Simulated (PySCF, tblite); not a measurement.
Species: C5H9ClSi2.
Geometry (PBE0-D3(BJ)/def2-SVP, Å), atoms numbered from 1 in this order:
```xyz
17
C5H9ClSi2 angstrom
C     -3.5926   -0.0654    1.1860
C     -2.5110   -0.0482    0.2203
C     -1.6058   -0.0363   -0.5968
Si    -0.2361   -0.0087   -1.8001
C      1.3945    0.0534   -0.8565
Cl     2.7907    0.1168   -1.9169
C      1.5531    0.0443    0.4733
Si     3.2103    0.0932    1.3564
H     -4.1940   -0.9826    1.0865
H     -3.2027   -0.0253    2.2150
H     -4.2611    0.7978    1.0435
H     -0.2497   -1.2355   -2.6482
H     -0.3291    1.1904   -2.6813
H      0.6241    0.0036    1.0567
H      4.0433   -1.0890    0.9837
H      3.9566    1.3412    1.0153
H      2.9590    0.0654    2.8287
```

Jobs on this species (17 atoms, 84 electrons) with PySCF (density fitting) and tblite. Hardware of each: one thread, Arm Neoverse V2 (aarch64), on a shared host. Other jobs ran on the host; a repeat could differ by tens of per cent or more.

```tsv
level and settings	work	basis functions	SCF cycles	wall time
PBE0-D3(BJ)/def2-SVP, grid level 1	geometry optimisation from a GFN2-xTB start shaken at random	169	?	?
CAM-B3LYP/def2-SVPD	10 singlets by full TDDFT, 4 Tamm–Dancoff triplets, polarisability, ΔSCF ions	247	?	?
PBE0/pcSseg-1	shieldings, charges and field gradients	202	14	32 s
B97-2/pcSseg-1	shieldings	202	14	30 s
```

Task: Fill in the missing figures.

Result: 
- PBE0-D3(BJ)/def2-SVP, grid level 1; geometry optimisation from a GFN2-xTB start shaken at random: 1.9 min, 55 SCF cycles
- CAM-B3LYP/def2-SVPD; 10 singlets by full TDDFT, 4 Tamm–Dancoff triplets, polarisability, ΔSCF ions: 8.0 min, 13 SCF cycles

Task: What do all jobs in the table cost together?

Result: About 11 min; the longest takes about 73 % of that.
